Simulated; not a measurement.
Reactions of CH$_{6}$GaOSb, SMILES `[CH3][Sb]([OH])[GaH2]`.

Computed with an electronic-structure code on PBE0-D4/def2-TZVP structures; ΔE is electronic, products minus reactants. CBS: MP2 limit from def2 TZ/QZ plus the TZ coupled-cluster correction, frozen cores. Elements past krypton have def2 core potentials. For Ga, Sb, Se outer-core shells are correlated without core-valence functions, which leaves a few kJ/mol of doubt a bond. Scalar relativity is left out up to krypton. Each species was taken in one conformer, which may not be the lowest.

Question: Order these by ΔE at CCSD(T)/CBS, lowest first. (Estimate.)
A. `[CH3][Sb]([OH])[GaH2]` + `C=CCN` → `C=C[CH2][GaH2]` + `[CH3][Sb]([NH2])[OH]`
B. `[CH3][Sb]([OH])[GaH2]` + `[CH3][AlH][O][SiH3]` → `[CH3][AlH][O][SiH2][GaH2]` + `[CH3][SbH][OH]`
C. `[CH3][Sb]([OH])[GaH2]` + `C[SeH]` → `C[Se][GaH2]` + `[CH3][SbH][OH]`
D. `[CH3][Sb]([OH])[GaH2]` + `CC[SiH3]` → `[SiH3]C[CH2][GaH2]` + `[CH3][SbH][OH]`
E. `[CH3][Sb]([OH])[GaH2]` + `CCO` → `CC[O][GaH2]` + `[CH3][SbH][OH]`

Answer: C (-0.70 eV), A (-0.53 eV), E (-0.15 eV), B (+0.48 eV), D (+0.62 eV).

Largest T1 diagnostic: 0.014, for `CC[O][GaH2]`.

Wall times of runs on species here: PBE0-D4/def2-TZVP vibrational analysis (13 runs), 43 s to 3.8 min each. They ran on 2 to 4 threads of various AMD EPYC and Arm Neoverse processors (where recorded), plus one NVIDIA H100 GPU for one of the runs. Some shared hosts and GPUs; development build.
